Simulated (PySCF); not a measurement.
**Solvent effects on NMR parameters**

Numbering as in the mapped SMILES `[CH2:1]=[CH:2][C:3](=[O:4])[O:5][CH2:6][CH3:7]`. Each H is labelled by its parent atom. Ha(C1) is cis to C3; Hb(C1) is trans to C3.

GIAO PBE0/pcSseg-1 in PySCF 2.14.0 with density-fitted response routines on one PBE0-D3(BJ)/def2-SVP conformer, non-relativistic, equivalent nuclei averaged. Solvents enter as an IEF-PCM continuum (benzene with ε = 2.3, chloroform with ε = 4.7, acetone with ε = 20.5) around the gas-phase geometry. Shifts are referred to TMS computed in the same medium.

Gas phase, δ in ppm: C3 169.5, C1 141.5, C2 136.1, C6 61.2, C7 15.3, Ha(C1) 6.96, H(C2) 6.20, Hb(C1) 6.10, H(C6) 3.92, H(C7) 1.32. Dipole moment 1.68 D.

(1) How does each δ change in the continuum?

(2) Which nuclei move most (in ppm), and what does the model miss?

Answers

(1) 
```json
{"atoms": "C3", "environment": "ester carbonyl carbon", "Δδ, benzene": "+1.6", "Δδ, chloroform": "+2.5", "Δδ, acetone": "+3.3"}
{"atoms": "C1", "environment": "β carbon of a C=C–C=O unit", "Δδ, benzene": "+1.9", "Δδ, chloroform": "+3.0", "Δδ, acetone": "+3.9"}
{"atoms": "C2", "environment": "α carbon of a C=C–C=O unit", "Δδ, benzene": "+0.3", "Δδ, chloroform": "+0.4", "Δδ, acetone": "+0.7"}
{"atoms": "C6", "environment": "sp3 CH2 bonded to O", "Δδ, benzene": "+0.7", "Δδ, chloroform": "+1.1", "Δδ, acetone": "+1.5"}
{"atoms": "C7", "environment": "methyl carbon", "Δδ, benzene": "+0.1", "Δδ, chloroform": "+0.1", "Δδ, acetone": "+0.2"}
{"atoms": "Ha(C1)", "environment": "hydrogen on a β carbon of a C=C–C=O unit", "Δδ, benzene": "+0.04", "Δδ, chloroform": "+0.06", "Δδ, acetone": "+0.07"}
{"atoms": "H(C2)", "environment": "hydrogen on an α carbon of a C=C–C=O unit", "Δδ, benzene": "+0.09", "Δδ, chloroform": "+0.14", "Δδ, acetone": "+0.19"}
{"atoms": "Hb(C1)", "environment": "hydrogen on a β carbon of a C=C–C=O unit", "Δδ, benzene": "+0.18", "Δδ, chloroform": "+0.29", "Δδ, acetone": "+0.38"}
{"atoms": "H(C6)", "environment": "hydrogen on an sp3 CH2 bonded to O", "Δδ, benzene": "+0.03", "Δδ, chloroform": "+0.04", "Δδ, acetone": "+0.04"}
{"atoms": "H(C7)", "environment": "hydrogen on a methyl carbon", "Δδ, benzene": "+0.04", "Δδ, chloroform": "+0.05", "Δδ, acetone": "+0.07"}
```

Changes are relative to the gas phase. The dipole moment becomes 1.87 D in benzene, 1.98 D in chloroform, 2.09 D in acetone.

(2) C1 (β carbon of a C=C–C=O unit, +3.9 ppm) in acetone. A continuum only polarises the solute; specific hydrogen bonds, the anisotropy of aromatic solvents and changes of geometry or conformer are outside it.

Time and hardware: 4 timed runs behind this (PBE0/pcSseg-1 NMR shielding; inputs of 15 atoms) took 13 to 55 s of wall time each, on one thread (processor not recorded).
